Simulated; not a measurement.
Dispersion coefficients C6 (hartree bohr^6) between ground-configuration atoms and ions, from the Casimir-Polder integral (3/pi) of alpha_A(iw) alpha_B(iw). Calculated with a radial shooting solver on a logarithmic mesh with Libxc functionals: scalar-relativistic Kohn-Sham, LDA (Slater exchange, Perdew-Wang correlation), spin-unpolarised, spherical densities, finite nucleus; Fermi nuclear charge, rms radius of each element as measured or else 0.836 A^(1/3) + 0.57 fm. Response by self-consistent Sternheimer equations with the Hartree and adiabatic LDA kernel, the relativistic mass of each level held fixed and spin-orbit coupling left out. For heavy and open-shell atoms this level of theory can miss by tens of per cent.

\begin{tabular}{lrrrrrrr}
C6 & Ac & Tc3+ & P+ & Ti3+ & Tm2+ & N2+ & Si2+ \\ \hline
Ac & 3388 &  &  &  &  &  &  \\
Tc3+ & 211.0 & 26.14 &  &  &  &  &  \\
P+ & 448.3 & 40.80 & 76.26 &  &  &  &  \\
Ti3+ & 91.67 & 12.46 & 18.37 & 6.042 &  &  &  \\
Tm2+ & 268.4 & 31.89 & 49.98 & 15.22 & 39.12 &  &  \\
N2+ & 86.62 & 9.535 & 16.01 & 4.444 & 11.62 & 3.583 &  \\
Si2+ & 325.1 & 27.89 & 53.46 & 12.47 & 34.34 & 11.04 & 37.71 \\
\end{tabular}

Static polarisabilities (bohr^3): Ac ([Rn] 6d1 7s2) 185.6, Tc3+ ([Kr] 4d4) 5.710, P+ ([Ne] 3s2 3p2) 14.71, Ti3+ ([Ar] 3d1) 2.330, Tm2+ ([Xe] 4f13) 8.027, N2+ ([He] 2s2 2p1) 2.519, Si2+ ([Ne] 3s2) 11.21. The combination rule 2 Ca Cb / ((alpha_b/alpha_a) Ca + (alpha_a/alpha_b) Cb) gives 252.2 for Ac-Tm2+, against 268.4 from the integral.

Timing: 7 timed runs behind this needed 0.12 to 1 s of wall time each (median 0.28 s), on one thread (processor not recorded).
